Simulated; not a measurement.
## A basis-limit estimate, worked out

An elementary step of C$_{2}$H$_{7}$BFN, singlet (C₂H₇BFN ([CH3][N]([CH3])[BH][F]) → C₂H₅BFN ([CH3][N]1[CH2][B]1[F]) + H₂; B–H, C–H broken or loosened, B–C, H–H formed or tightened). “Start” and “end” are the PBE0-D4/def2-TZVP structures reached by relaxing down either side of its saddle point, with the molecules still in contact.

Basis: def2-TZVPP and def2-QZVPP; cores frozen in the correlated methods.

Energies in eV:

| quantity | end | start |
| --- | --- | --- |
| Hartree–Fock, triple zeta (X = 3) | -7033.63022 | -7036.41983 |
| Hartree–Fock, quadruple zeta (X = 4) | -7033.96709 | -7036.75271 |
| MP2 correlation, X = 3 | -25.03342 | -24.79520 |
| MP2 correlation, X = 4 | -26.87634 | -26.63246 |
| CCSD(T) correlation, X = 3 | -26.93886 | -26.75661 |

(1) Work out the step energy at the basis limit: extrapolate Hartree–Fock as E(X) = E∞ + A exp(−7.88 √X) and the MP2 correlation as E(X) = E∞ + B X^−2.97 (the exponents that Neese and Valeev fitted for def2-TZVPP and QZVPP), then add CCSD(T) − MP2 in triple zeta.

No T1 diagnostic of these runs exceeds 0.013.

Results:

(1) Each step is linear, so take the differences first (end − start): Hartree–Fock 2.78961 (X = 3) and 2.78562 (X = 4); MP2 correlation -0.23822 and -0.24388; CCSD(T) correlation -0.18225.
Two points give E∞ = E(4) + w [E(4) − E(3)], with w = 1/(exp(7.88 (2 − √3)) − 1) = 0.1377 for Hartree–Fock and w = 1/((4/3)^2.97 − 1) = 0.7407 for the correlation.
Hartree–Fock: 2.78562 + 0.1377 × (-0.00399) = 2.7851 eV.
MP2 correlation: -0.24388 + 0.7407 × (-0.00566) = -0.2481 eV.
CCSD(T) − MP2: -0.18225 − (-0.23822) = 0.0560 eV.
Sum: 2.7851 + (-0.2481) + 0.0560 = 2.5930 eV, or 59.80 kcal/mol. Plain CCSD(T) in triple zeta gives 2.6074 eV, so the larger basis shifts the result by -0.0144 eV.

Labels in which every atom is bracketed show which atoms are joined, not bond orders.

For scale, one of the runs: CCSD(T)/def2-TZVPP, 253 basis functions, launched by `dft run in.yaml --threads 4 --pin off --events-out ev --progress --plain --max-ram 9574MiB`. Hardware: 4 CPU threads of an Arm Neoverse V1, shared host. Wall time 2.9 min; peak host memory 6 GiB.
